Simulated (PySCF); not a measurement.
Dipole moment (D) of eight compounds of closed-shell metals: PBE beside ωB97X, computed with PySCF for isolated molecules in the bases named; differences from unrounded values. The eight are the first of their class met in an unordered collection, after screening for sound electronic states; none was chosen by its value, except that the dipole had to exceed 0.05 D. Each molecule has one DFT geometry for both levels.

```tsv
molecule	basis	ωB97X	PBE	difference
Zn(Et)(SH) (C₂H₆SZn), SMILES C[CH2][Zn][SH]	def2-TZVP	2.02	1.95	-0.07
Ga(H)(OH)2(NH3) (GaH₆NO₂), SMILES N.[OH][GaH][OH] (of its parts, which are bonded in the computed structure), neutral, multiplicity 1	def2-TZVP	3.71	3.64	-0.06
Zn(F)(NMe2) (C2H6FNZn), SMILES C[N](C)[Zn][F]	def2-TZVP	2.41	2.42	0.01
C2H3AlBrCl, SMILES C=[CH][Al]([Cl])[Br]	def2-TZVP	2.22	2.13	-0.09
Al(F)(Me)(NCO) (C₂H₃AlFNO), SMILES [CH3][Al]([F])[N]=C=O	def2-TZVP	2.77	2.69	-0.08
Ga(F)2(OMe) (CH₃F₂GaO), SMILES C[O][Ga]([F])[F]	def2-TZVP	2.18	2.14	-0.03
Ga(H)(SeH)2 (GaH3Se2), SMILES [SeH][GaH][SeH]	def2-TZVPD	0.23	0.32	0.08
H₃NSeZn, SMILES [NH2][Zn][SeH]	def2-TZVPD	1.87	1.70	-0.17
```

PBE lies below ωB97X in 6 and above it in 2 of the eight; the mean signed difference is -0.05 and the largest -0.17 D.
